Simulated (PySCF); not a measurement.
The PySCF input:
```python
from pyscf import gto, scf, dft

mol = gto.Mole()
mol.atom = '''
    C     0.60085967    1.81351297    0.01556469
    C     0.61610420    0.51445077    0.00328056
    C    -0.56525911   -0.35580246   -0.00191456
    C    -0.48769899   -1.67890196   -0.01458395
    H    -0.11254112    2.60487760    0.02484085
    H     1.56076214   -0.02055891   -0.00416798
    H    -1.52208225    0.14758648    0.00526689
    H     0.45913300   -2.19376719   -0.02184815
    H    -1.36930637   -2.29769393   -0.01817201
'''
mol.basis = '6-31g'
mol.spin = 1
mol.verbose = 3
mol.build()

mf = dft.UKS(mol)
mf.xc = 'scan'
mf.kernel()
mf.analyze()
```

### Question
What is the computed HOMO energy (SCAN/6-31G run with PySCF)?

### Answer
-5.74 eV

### Question
Estimate the <S^2> that SCAN/6-31G returns for this input.

### Answer
0.804

### Question
Predict the dipole moment from SCAN/6-31G.

### Answer
0.71 D

### Question
What is the computed total energy (SCAN/6-31G)?

### Answer
-155.186058 Ha

These values belong to the state on which the SCF converged, which isn't shown to be the lowest.
